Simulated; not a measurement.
C2H8SSi2 can be A, `SC1[SiH2]C[SiH2]1`, or B, `C[SiH]([SiH3])C=S`.

Computed with an electronic-structure code on PBE0-D4/def2-TZVP structures; ΔE is electronic, products minus reactants. CCSD(T)/CBS adds triple-zeta CCSD(T) − MP2 to the extrapolated MP2 energy (def2 sets, frozen cores). Functionals use def2-TZVPP. B3LYP here is the variant with VWN-RPA as its local correlation; programs differ in this. One conformer a species, not always the lowest.

A:

Z-matrix (Å, degrees):
```
Si
C 1 1.904
Si 1 2.601 2 46.8
C 1 1.890 2 90.9 3 -16.5
H 1 1.488 2 115.2 3 -136.9
H 1 1.486 2 111.0 3 97.9
S 2 1.794 1 117.2 3 -124.5
H 2 1.096 1 107.5 3 109.9
H 3 1.489 1 140.7 2 -77.3
H 3 1.485 1 109.8 2 100.6
H 4 1.093 1 111.9 2 -96.0
H 4 1.089 1 117.7 2 136.7
H 7 1.345 2 98.7 1 165.2
```

B:

Z-matrix (Å, degrees):
```
C
Si 1 1.865
H 1 1.092 2 110.4
H 1 1.092 2 110.6 3 120.3
H 1 1.091 2 110.4 3 -119.3
Si 2 2.348 1 112.6 3 179.2
C 2 1.881 1 111.4 3 60.9
H 2 1.493 1 111.8 3 -59.0
H 6 1.488 2 109.7 1 -56.6
H 6 1.488 2 110.4 1 -176.4
H 6 1.489 2 110.6 1 63.3
S 7 1.614 2 123.9 1 16.5
H 7 1.095 2 117.6 1 -165.9
```

(1) Which isomer does CCSD(T)/CBS put lower? Give the gap. (Estimate.)

(2) Give E(B) − E(A) in kJ/mol with PBE-D4, B3LYP-D4, CCSD/def2-TZVPP, B3LYP, PBE0-D4, r2SCAN-D4, CCSD(T)/def2-TZVPP. (Best estimate.)

Largest T1 diagnostic: 0.015.

Answers

(1) Computed: A, by 53.9 kJ/mol.

(2) Computed: PBE-D4 47.2, B3LYP-D4 40.1, CCSD/def2-TZVPP 51.1, B3LYP 34.3, PBE0-D4 63.2, r2SCAN-D4 53.9, CCSD(T)/def2-TZVPP 47.6. None reverses the order clearly.

In def2-TZVPP, CCSD(T) changes the Hartree–Fock value by +3.7 kJ/mol (the triples alone add −3.6 kJ/mol) and MP2 changes it by +20.2 kJ/mol. From PBE to PBE0 (25 % exact exchange), in def2-TZVPP and without D4, E(B) − E(A) moves by +16.9 kJ/mol.

Wall times of runs on species here (13 atoms): PBE-D4/def2-TZVPP single point (2 runs), 3 to 3.5 s each; PBE0-D4/def2-TZVPP single point (2 runs), 3.9 to 5 s each; r2SCAN-D4/def2-TZVPP single point (2 runs), 5.5 s each; PBE0-D4/def2-TZVP relaxation (2 runs), 45 to 46 s each; CCSD(T)/def2-TZVPP single point (2 runs), 2.8 to 3.5 min each; PBE0-D4/def2-TZVP vibrational analysis, 3.8 min. They ran on 4 threads of Arm Neoverse V2 or virtual AMD Turin. The hosts were shared, so the times are rough. The program was a development build.
